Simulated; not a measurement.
**Correcting a cheap level on molecular compounds of N**

The atomisation energy (no zero-point term) in kJ/mol of 6 molecular compounds of N: x at r2SCAN0-D4/def2-TZVPP, y at CCSD(T)/CBS estimate. Shapes, held fixed at every level: PBE0-D4/def2-TZVP. Flexible molecules stand in one conformer, not always the lowest. Programs: an electronic-structure code.

```
                              molecule  x (kJ/mol)  y (kJ/mol)
                CH7B2N (SMILES BN(B)C)        4086        4096
          C3H9NSi (SMILES C=CCN[SiH3])        5154           ?
               C4H9N (SMILES C=CN(C)C)        5446        5497
    C5H11NSi (SMILES C=CCN([SiH3])C=C)        6994        7065
C6H15NSi (SMILES C=CN([SiH3])C(C)(C)C)        8838        8915
            C7H15N (allyldiethylamine)        9097        9174
```

Question: Fit y = c + s·x to the known rows and predict y for C3H9NSi.

Answer: 
1. Means of the 5 rows: x = 6892.20, y = 6949.4.
2. Σ(Δx)² = 18623897, Σ(Δx·Δy) = 18848903, so the slope is 18848903/18623897 = 1.0121.
3. Intercept: 6949.4 − (1.0121) × 6892.20 = -26.2. The largest residual of the fit is 13.
4. C3H9NSi: -26.2 + 1.0121 × 5154 = 5190 kJ/mol.

CCSD(T)/CBS estimate gives 5216 kJ/mol, so the prediction is off by -26 kJ/mol, more than the largest residual. Uncorrected, r2SCAN0-D4/def2-TZVPP misses it by -62 kJ/mol, and the other rows by 57 on average. The line removes about 60 % of this miss. Left out in turn, the other rows are missed by 17 kJ/mol on average, so much of the error is systematic among these molecules. The CBS estimate extrapolates MP2 from def2-TZVPP and def2-QZVPP and adds CCSD(T) − MP2 in the triple-zeta set, cores frozen.

Cost: 6 of the runs behind this (r2SCAN0-D4/def2-TZVPP single point; inputs of 11 to 23 atoms) needed 3.4 to 11 s of wall time each (median 6.2 s), on 2 to 4 threads of AMD EPYC 7R13 or Arm Neoverse V1 (where recorded), plus one NVIDIA H100 GPU for 3 of the runs. Launch command of the longest: `dft run in.yaml --threads 4 --pin off --events-out ev --progress --plain --max-ram 66560MiB --backend cuda --devices 0, --max-vram 37GiB`. Some hosts and some GPUs were shared, so the times are rough. The program was a development build.
